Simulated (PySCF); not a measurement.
## GaH3O3

The system: GaH3O3, a small molecule; neutral, singlet. The structure, one conformer, was relaxed in the gas phase by PBE0-D3(BJ)/def2-SVP. No frequency run checks that it is a minimum.

SMILES: [OH][Ga]([OH])[OH]

```xyz
7

O     0.013    0.712   -1.624
Ga    0.135    0.245    0.082
O     0.327   -1.428    0.663
O     0.060    1.530    1.295
H     0.048   -0.020   -2.246
H     0.366   -2.102   -0.022
H     0.139    1.191    2.193
```
Atoms count from 1 in this order.

Shieldings: GIAO PBE0/pcSseg-2. Shifts are against computed references at the same level: H TMS (σ 31.24 ppm). Core levels by delta-SCF with SCAN, pcX-2 on the ionised atom and pcseg-1 elsewhere, spin-free X2C; from the vacuum level, for chosen atoms.

**Question.** Give the shieldings and core levels atom by atom.

**Answer.** 
```json
{"atoms": "O1", "bonded to": "1 Ga + 1 H", "σ (ppm)": "297.0", "δ (ppm)": "-", "core level (eV)": "1s 538.37"}
{"atoms": "Ga2", "bonded to": "3 O", "σ (ppm)": "1473.4", "δ (ppm)": "-", "core level (eV)": "-"}
{"atoms": "O3", "bonded to": "1 Ga + 1 H", "σ (ppm)": "289.9", "δ (ppm)": "-", "core level (eV)": "1s 538.29"}
{"atoms": "O4", "bonded to": "1 Ga + 1 H", "σ (ppm)": "308.6", "δ (ppm)": "-", "core level (eV)": "1s 538.34"}
{"atoms": "H5", "bonded to": "1 O", "σ (ppm)": "30.34", "δ (ppm)": "0.91", "core level (eV)": "-"}
{"atoms": "H6", "bonded to": "1 O", "σ (ppm)": "30.19", "δ (ppm)": "1.05", "core level (eV)": "-"}
{"atoms": "H7", "bonded to": "1 O", "σ (ppm)": "30.12", "δ (ppm)": "1.13", "core level (eV)": "-"}
```

Values are those of this one static structure; atoms that internal rotation interchanges would show their mean in an NMR spectrum.

**Question.** By CAM-B3LYP/def2-SVPD (TDDFT singlets, Tamm-Dancoff triplets, ionisation by delta-SCF), where does absorption start, and what does vertical ionisation take?

**Answer.** The first singlet with intensity lies at 7.00 eV (f 0.114); what lies below it is dark. The lowest singlet lies at 6.45 eV (f 0.000), the strongest of the first 6 at 7.48 eV (f 0.160), the lowest triplet at 6.07 eV; vertical ionisation takes 11.91 eV.

Shieldings and excitations lack spin-orbit coupling, which matters at and next to atoms heavier than Zn.

Run times: 3 timed runs behind this (inputs of 7 atoms) needed 23 s to 2.3 min of wall time each, on one thread of Arm Neoverse N1. Of these: PBE0/pcSseg-2 NMR shielding, 32 s; TDDFT CAM-B3LYP/def2-SVPD, 2.3 min. Each time covers all that its run computed. The hosts were shared with other jobs.
